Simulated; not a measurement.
All-electron atom: the berkelium ion Bk16+ in [Hg] 5f1.

All-electron calculation, scalar-relativistic Kohn-Sham, exchange-only LDA, spin-polarised, spherical densities, point nucleus; open shells are filled with parallel spins first (spin-orbit coupling, left out, can overturn this in heavy ions). Program: a radial shooting solver on a logarithmic mesh with Libxc functionals.

Energy parts (hartree):
part                   energy
total             -31979.3683
kinetic            38640.9020
electron-nucleus  -80992.4080
Hartree            10854.9659
exchange            -482.8282

Orbitals (lengths in bohr, moments of r in powers of bohr):
orbital  occ.  eigenvalue (hartree)       <r^4>
1s up       1             -4872.432   1.463e-07
1s down     1             -4872.433   1.463e-07
2s up       1             -939.2236  0.00001951
2s down     1             -939.2232  0.00001951
2p up       3             -766.0744  0.00001889
2p down     3             -766.0740  0.00001889
3s up       1             -249.6505   0.0006870
3s down     1             -249.6426   0.0006870
3p up       3             -202.2382   0.0008574
3p down     3             -202.2299   0.0008574
3d up       5             -164.6666   0.0006665
3d down     5             -164.6599   0.0006665
4s up       1             -73.83915     0.01347
4s down     1             -73.83341     0.01347
4p up       3             -58.37789     0.01926
4p down     3             -58.37245     0.01925
4d up       5             -44.08336     0.02369
4d down     5             -44.07726     0.02368
4f up       7             -29.37374     0.02464
4f down     7             -29.36527     0.02461
5s up       1             -25.23298      0.2139
5s down     1             -25.20585      0.2135
5p up       3             -20.19616      0.3413
5p down     3             -20.16303      0.3406
5d up       5             -15.18064      0.5689
5d down     5             -15.14300      0.5679
5f up       1             -10.28035       1.198
5f down     0             -10.24002       1.200
6s up       1             -11.49067       2.608
6s down     1             -11.45283       2.617

The highest occupied level is 5f up at -279.74 eV. For comparison, the ionisation energy in NIST's Atomic Spectra Database is 303 eV (theoretical). In exact Kohn-Sham theory the highest level is minus the ionisation energy, but local and semilocal functionals leave it too shallow, through self-interaction and a potential that decays too fast; potentials with the right tail come closer. Spin moment in Bohr magnetons: 1.

Timing: the run behind this took 0.32 s (wall time) on one thread (processor not recorded).
